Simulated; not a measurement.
A short molecular-dynamics run on Fe tetrafluorophthalocyanine (C₃₂H₁₂F₄FeN₈).

```yaml
crystal:
  periodic: [false, false, false]
  atoms:
    - {symbol: F, position_ang: [-7.706425, -1.341857, 0.002217]}
    - {symbol: C, position_ang: [-6.530293, -0.691043, 0.002462]}
    - {symbol: C, position_ang: [-6.554378, 0.722730, 0.001411]}
    - {symbol: C, position_ang: [-5.355327, 1.442704, 0.001833]}
    - {symbol: C, position_ang: [-4.154566, 0.714643, 0.003202]}
    - {symbol: C, position_ang: [-4.154172, -0.698259, 0.003816]}
    - {symbol: C, position_ang: [-5.345735, -1.434991, 0.003521]}
    - {symbol: C, position_ang: [-2.756606, -1.112187, 0.003810]}
    - {symbol: N, position_ang: [-2.390179, -2.383517, 0.003408]}
    - {symbol: C, position_ang: [-1.120954, -2.755455, 0.002159]}
    - {symbol: N, position_ang: [-0.000696, -1.933999, 0.001480]}
    - {symbol: C, position_ang: [1.116897, -2.759597, 0.000068]}
    - {symbol: N, position_ang: [2.388723, -2.395992, -0.000375]}
    - {symbol: C, position_ang: [2.758387, -1.124659, -0.000157]}
    - {symbol: N, position_ang: [1.933078, -0.005453, 0.000020]}
    - {symbol: C, position_ang: [2.754668, 1.113086, 0.000619]}
    - {symbol: N, position_ang: [2.387707, 2.384129, 0.001261]}
    - {symbol: C, position_ang: [1.118596, 2.756199, 0.001650]}
    - {symbol: N, position_ang: [-0.001647, 1.934719, 0.001971]}
    - {symbol: C, position_ang: [-1.119337, 2.760351, 0.002171]}
    - {symbol: N, position_ang: [-2.391084, 2.396782, 0.002205]}
    - {symbol: C, position_ang: [-2.761089, 1.125614, 0.002736]}
    - {symbol: N, position_ang: [-1.935410, 0.006410, 0.003394]}
    - {symbol: C, position_ang: [-0.704743, 4.156595, 0.002011]}
    - {symbol: C, position_ang: [-1.443465, 5.347955, 0.001191]}
    - {symbol: C, position_ang: [-0.701142, 6.532602, 0.000114]}
    - {symbol: F, position_ang: [-1.350865, 7.710224, -0.001088]}
    - {symbol: C, position_ang: [0.712231, 6.553168, -0.000595]}
    - {symbol: C, position_ang: [1.433762, 5.353738, 0.000029]}
    - {symbol: C, position_ang: [0.707341, 4.153158, 0.001464]}
    - {symbol: C, position_ang: [4.152186, 0.698882, 0.000456]}
    - {symbol: C, position_ang: [5.344369, 1.434706, 0.001367]}
    - {symbol: C, position_ang: [6.528491, 0.689980, 0.002137]}
    - {symbol: F, position_ang: [7.705048, 1.340103, 0.003312]}
    - {symbol: C, position_ang: [6.551871, -0.723799, 0.001754]}
    - {symbol: C, position_ang: [5.352199, -1.442922, 0.000367]}
    - {symbol: C, position_ang: [4.151977, -0.714105, -0.000100]}
    - {symbol: C, position_ang: [0.702334, -4.155768, -0.001059]}
    - {symbol: C, position_ang: [1.441068, -5.347171, -0.003961]}
    - {symbol: C, position_ang: [0.698632, -6.531796, -0.004607]}
    - {symbol: F, position_ang: [1.348343, -7.709488, -0.007477]}
    - {symbol: C, position_ang: [-0.714705, -6.552338, -0.002844]}
    - {symbol: C, position_ang: [-1.436299, -5.352901, -0.000146]}
    - {symbol: C, position_ang: [-0.709689, -4.152381, 0.000962]}
    - {symbol: H, position_ang: [-7.530946, 1.227677, 0.000626]}
    - {symbol: H, position_ang: [-5.343913, 2.542076, 0.000813]}
    - {symbol: H, position_ang: [-5.356960, -2.533241, 0.004410]}
    - {symbol: H, position_ang: [-2.541823, 5.357073, 0.001912]}
    - {symbol: H, position_ang: [1.218304, 7.529342, -0.001219]}
    - {symbol: H, position_ang: [2.533123, 5.343741, -0.001087]}
    - {symbol: H, position_ang: [5.356457, 2.532998, 0.001879]}
    - {symbol: H, position_ang: [7.528041, -1.229494, 0.002497]}
    - {symbol: H, position_ang: [5.339693, -2.542252, 0.000143]}
    - {symbol: H, position_ang: [2.539393, -5.356738, -0.005266]}
    - {symbol: H, position_ang: [-1.220538, -7.528655, -0.004141]}
    - {symbol: H, position_ang: [-2.535611, -5.342763, 0.000656]}
    - {symbol: Fe, position_ang: [-0.001121, 0.000542, 0.001807]}
basis:
  gaussian: {orbitals: "6-31G*", fitting: {mean_field: def2-universal-jkfit}}
magnetization: {spin_polarized: true, initial_magnetization: 2}
hamiltonian: {xc: {name: r2SCAN}}
md: {timestep: 0.5 fs, n_steps: 12, ensemble: nvt_nose_hoover, temperature: 300, initial_velocities: maxwell_boltzmann, seed: 367}
scf: {omitted_lower_state_checks: [starts]}
```

```sh
$ dft run in.yaml --threads 4 --pin off --events-out ev --progress --plain --max-ram 66560MiB --backend cuda --devices 0, --max-vram 37GiB
```

| step | time (fs) | potential energy (eV) | kinetic (eV) | T (K) | conserved (eV) |
| --- | --- | --- | --- | --- | --- |
| 0 | 0.0 | -90525.4847 | 2.1328 | 300 | -90523.3519 |
| 1 | 0.5 | -90525.4612 | 2.1094 | 297 | -90523.3518 |
| 2 | 1.0 | -90525.3951 | 2.0437 | 287 | -90523.3514 |
| 3 | 1.5 | -90525.2938 | 1.9432 | 273 | -90523.3506 |
| 4 | 2.0 | -90525.1696 | 1.8199 | 256 | -90523.3497 |
| 5 | 2.5 | -90525.0368 | 1.6880 | 237 | -90523.3488 |
| 6 | 3.0 | -90524.9084 | 1.5602 | 219 | -90523.3483 |
| 7 | 3.5 | -90524.7929 | 1.4449 | 203 | -90523.3482 |
| 8 | 4.0 | -90524.6922 | 1.3440 | 189 | -90523.3484 |
| 9 | 4.5 | -90524.6033 | 1.2550 | 177 | -90523.3487 |
| 10 | 5.0 | -90524.5217 | 1.1732 | 165 | -90523.3489 |
| 11 | 5.5 | -90524.4448 | 1.0966 | 154 | -90523.3487 |
| 12 | 6.0 | -90524.3747 | 1.0271 | 144 | -90523.3483 |

Velocities are drawn at the set temperature; a run this short doesn't reach equilibrium.

The 6-31G sets use Cartesian d functions.

Frames (Å, forces in eV/Å):

```xyz
57
time=0.0 fs
F    -7.706   -1.342    0.002   -0.005    0.007    0.000
C    -6.530   -0.691    0.002    0.512    0.215    0.000
C    -6.554    0.723    0.001   -0.130   -0.016    0.002
C    -5.355    1.443    0.002    0.022    0.040    0.000
C    -4.155    0.715    0.003   -0.073   -0.071   -0.005
C    -4.154   -0.698    0.004   -0.103    0.055    0.000
C    -5.346   -1.435    0.004   -0.104   -0.085    0.002
C    -2.757   -1.112    0.004    0.072    0.246   -0.001
N    -2.390   -2.384    0.003   -0.115   -0.059    0.000
C    -1.121   -2.755    0.002    0.305    0.028    0.002
N    -0.001   -1.934    0.001    0.011   -0.137    0.002
C     1.117   -2.760    0.000   -0.243    0.132   -0.003
N     2.389   -2.396    0.000    0.051   -0.035   -0.001
C     2.758   -1.125    0.000   -0.139    0.231   -0.001
N     1.933   -0.005    0.000    0.129   -0.018    0.001
C     2.755    1.113    0.001   -0.079   -0.249   -0.001
N     2.388    2.384    0.001    0.124    0.066    0.000
C     1.119    2.756    0.002   -0.308   -0.028   -0.002
N    -0.002    1.935    0.002   -0.014    0.143    0.000
C    -1.119    2.760    0.002    0.249   -0.130    0.001
N    -2.391    2.397    0.002   -0.058    0.036    0.001
C    -2.761    1.126    0.003    0.146   -0.237    0.002
N    -1.935    0.006    0.003   -0.127    0.020    0.000
C    -0.705    4.157    0.002    0.042    0.080   -0.002
C    -1.443    5.348    0.001   -0.090    0.066    0.003
C    -0.701    6.533    0.000    0.226   -0.504   -0.002
F    -1.351    7.710   -0.001    0.026   -0.034    0.002
C     0.712    6.553   -0.001    0.039    0.144    0.002
C     1.434    5.354    0.000    0.042    0.032   -0.001
C     0.707    4.153    0.001   -0.026    0.038   -0.002
C     4.152    0.699    0.000    0.104   -0.060    0.001
C     5.344    1.435    0.001    0.102    0.087    0.001
C     6.528    0.690    0.002   -0.510   -0.214   -0.001
F     7.705    1.340    0.003    0.003   -0.006    0.000
C     6.552   -0.724    0.002    0.124    0.015   -0.001
C     5.352   -1.443    0.000   -0.018   -0.039    0.002
C     4.152   -0.714    0.000    0.073    0.074    0.002
C     0.702   -4.156   -0.001   -0.039   -0.085    0.001
C     1.441   -5.347   -0.004    0.087   -0.068    0.003
C     0.699   -6.532   -0.005   -0.223    0.505    0.000
F     1.348   -7.709   -0.007   -0.027    0.036    0.001
C    -0.715   -6.552   -0.003   -0.041   -0.145   -0.001
C    -1.436   -5.353    0.000   -0.037   -0.032    0.000
C    -0.710   -4.152    0.001    0.022   -0.040   -0.004
H    -7.531    1.228    0.001    0.382   -0.192    0.000
H    -5.344    2.542    0.001   -0.025   -0.427    0.001
H    -5.357   -2.533    0.004   -0.019    0.418   -0.001
H    -2.542    5.357    0.002    0.422    0.015   -0.002
H     1.218    7.529   -0.001   -0.191   -0.385   -0.001
H     2.533    5.344   -0.001   -0.425    0.030    0.002
H     5.356    2.533    0.002    0.019   -0.420    0.000
H     7.528   -1.229    0.002   -0.382    0.194   -0.001
H     5.340   -2.542    0.000    0.027    0.425    0.000
H     2.539   -5.357   -0.005   -0.421   -0.013    0.000
H    -1.221   -7.529   -0.004    0.190    0.387    0.001
H    -2.536   -5.343    0.001    0.423   -0.031    0.000
Fe   -0.001    0.001    0.002   -0.001   -0.003    0.000
57
time=3.0 fs
F    -7.710   -1.350    0.015    0.820    0.375   -0.010
C    -6.513   -0.682    0.009   -0.412   -0.596    0.134
C    -6.560    0.718    0.024    0.889    0.148   -0.284
C    -5.356    1.438   -0.020    0.797   -1.110    0.126
C    -4.132    0.732   -0.006   -1.708   -1.483    0.062
C    -4.164   -0.715    0.024    1.967    1.994   -0.440
C    -5.324   -1.439    0.002   -1.469    0.181    0.147
C    -2.749   -1.108   -0.021   -0.291    0.885    0.555
N    -2.401   -2.371    0.008    0.041   -0.550   -0.171
C    -1.135   -2.736    0.004    1.003   -1.025    0.208
N    -0.017   -1.933    0.006    0.651    0.184    0.001
C     1.114   -2.762    0.008    0.222    0.340   -0.074
N     2.403   -2.411   -0.005   -0.530    0.742    0.137
C     2.764   -1.120    0.008   -0.441   -0.758   -0.078
N     1.914   -0.017    0.002    0.380    0.011   -0.058
C     2.710    1.099   -0.007    1.797    0.501    0.144
N     2.377    2.393   -0.003    0.752   -0.970   -0.120
C     1.123    2.751   -0.025   -1.151    0.283    0.197
N     0.001    1.906   -0.026    0.149    1.644    0.079
C    -1.096    2.767    0.009   -1.445   -1.601   -0.236
N    -2.389    2.389   -0.007    0.910    1.148    0.098
C    -2.758    1.134   -0.011    0.810   -0.712    0.024
N    -1.912    0.016    0.005   -1.155   -0.342   -0.207
C    -0.719    4.148    0.014    1.372    0.147   -0.101
C    -1.427    5.336   -0.002   -1.227    1.207    0.366
C    -0.695    6.547    0.021    0.560   -1.967   -0.287
F    -1.345    7.703    0.009   -0.314    0.524    0.037
C     0.719    6.556   -0.004   -0.523   -0.031   -0.040
C     1.430    5.341   -0.006   -0.999    0.683    0.001
C     0.706    4.151   -0.003   -0.411   -0.407    0.007
C     4.159    0.700    0.005   -1.153    0.018   -0.009
C     5.343    1.442    0.020   -0.381   -1.614   -0.057
C     6.527    0.694    0.001   -0.792   -0.479    0.047
F     7.692    1.344    0.012    0.432    0.213   -0.032
C     6.569   -0.726   -0.015   -0.422   -0.035    0.015
C     5.333   -1.447    0.013    1.400    1.208   -0.118
C     4.156   -0.708    0.008   -0.349    0.342    0.039
C     0.707   -4.156    0.013   -0.237    0.094    0.041
C     1.429   -5.351    0.001    0.611   -0.737   -0.011
C     0.705   -6.563   -0.024   -0.933    2.428    0.175
F     1.352   -7.709   -0.003    0.447   -0.943   -0.034
C    -0.712   -6.551   -0.022    0.376    0.752    0.041
C    -1.432   -5.345   -0.018    0.343    0.244    0.299
C    -0.698   -4.143    0.031   -0.850   -0.115   -0.432
H    -7.500    1.248    0.008   -0.300   -0.082    0.036
H    -5.306    2.501   -0.066   -0.284    0.905    0.030
H    -5.357   -2.519    0.015    0.024   -0.197   -0.049
H    -2.543    5.369    0.029    0.953   -0.083   -0.092
H     1.173    7.550   -0.060    0.266   -0.356    0.127
H     2.493    5.340   -0.008    0.922   -0.044   -0.057
H     5.277    2.493    0.051    0.355    1.313   -0.008
H     7.599   -1.162   -0.054   -1.140    0.029    0.105
H     5.260   -2.511    0.031    0.268   -0.788   -0.033
H     2.533   -5.371    0.026   -0.602    0.064   -0.066
H    -1.228   -7.481    0.022   -0.401   -0.811   -0.099
H    -2.531   -5.308    0.007    0.432   -0.183   -0.063
Fe   -0.006    0.009   -0.003   -0.026   -0.587   -0.013
57
time=6.0 fs
F    -7.709   -1.357    0.027    1.274    0.599   -0.017
C    -6.499   -0.678    0.017   -1.042   -1.118    0.239
C    -6.560    0.714    0.045    1.136    0.383   -0.530
C    -5.351    1.427   -0.042    0.928    0.231    0.161
C    -4.120    0.740   -0.016   -2.039   -2.010    0.135
C    -4.161   -0.718    0.040    2.498    2.574   -0.815
C    -5.313   -1.441    0.002   -1.755    0.278    0.255
C    -2.743   -1.099   -0.042   -0.394    0.831    1.012
N    -2.411   -2.361    0.011    0.344   -0.723   -0.296
C    -1.142   -2.723    0.008    1.056   -1.546    0.375
N    -0.029   -1.930    0.010    1.171    0.396   -0.013
C     1.113   -2.762    0.016    0.490    0.354   -0.122
N     2.415   -2.421   -0.009   -0.952    1.155    0.266
C     2.767   -1.120    0.016   -0.561   -1.175   -0.155
N     1.897   -0.028    0.003    0.642    0.062   -0.081
C     2.679    1.088   -0.013    2.797    0.991    0.268
N     2.371    2.396   -0.009    0.794   -1.472   -0.219
C     1.119    2.748   -0.050   -1.148    0.335    0.360
N     0.005    1.888   -0.053    0.149    2.464    0.167
C    -1.082    2.763    0.014   -2.110   -1.964   -0.452
N    -2.382    2.388   -0.015    1.105    1.396    0.181
C    -2.750    1.138   -0.025    0.877   -0.764    0.058
N    -1.896    0.024    0.006   -1.706   -0.447   -0.389
C    -0.724    4.140    0.024    1.797    0.257   -0.199
C    -1.418    5.333   -0.003    0.254    1.360    0.594
C    -0.686    6.549    0.040    0.417   -2.302   -0.523
F    -1.340    7.698    0.019   -0.386    0.633    0.066
C     0.722    6.559   -0.008   -0.746   -0.602   -0.013
C     1.420    5.333   -0.011    0.285    0.967   -0.029
C     0.701    4.147   -0.007   -0.491   -0.544    0.017
C     4.157    0.701    0.010   -1.753    0.108   -0.018
C     5.339    1.441    0.038   -0.852    0.245   -0.024
C     6.520    0.694   -0.001   -0.692   -0.527    0.100
F     7.681    1.349    0.021    0.551    0.268   -0.063
C     6.581   -0.728   -0.032   -2.400    0.685    0.165
C     5.324   -1.444    0.025    1.919    0.285   -0.228
C     4.157   -0.699    0.017   -0.588    0.218    0.050
C     0.710   -4.156    0.027   -0.357    0.154    0.065
C     1.419   -5.359    0.007   -0.374   -0.650   -0.069
C     0.706   -6.578   -0.041   -1.084    2.968    0.334
F     1.357   -7.712    0.002    0.530   -1.212   -0.063
C    -0.708   -6.545   -0.042   -0.413   -0.248    0.142
C    -1.425   -5.335   -0.033    1.266    0.259    0.515
C    -0.691   -4.135    0.058   -1.162   -0.154   -0.801
H    -7.490    1.260    0.018   -0.341   -0.164    0.062
H    -5.291    2.516   -0.129   -0.407   -0.122    0.134
H    -5.355   -2.518    0.021    0.043   -0.317   -0.081
H    -2.481    5.376    0.048   -0.861   -0.044   -0.084
H     1.149    7.544   -0.109    0.652    0.098    0.177
H     2.510    5.332   -0.020   -0.092   -0.072   -0.092
H     5.228    2.534    0.099    0.666   -0.414   -0.107
H     7.587   -1.098   -0.102    0.182   -0.812    0.100
H     5.204   -2.530    0.059    0.515    0.103   -0.087
H     2.488   -5.380    0.052    0.692    0.043   -0.071
H    -1.259   -7.484    0.039    0.147    0.029   -0.248
H    -2.497   -5.288    0.008   -0.499   -0.235   -0.084
Fe   -0.011    0.017   -0.008    0.033   -1.089   -0.026
```

It took 12 min on 4 threads of AMD EPYC 7R13 on a shared host and a share (37 GiB) of an NVIDIA H100 80GB HBM3, peak host memory 1.9 GiB.
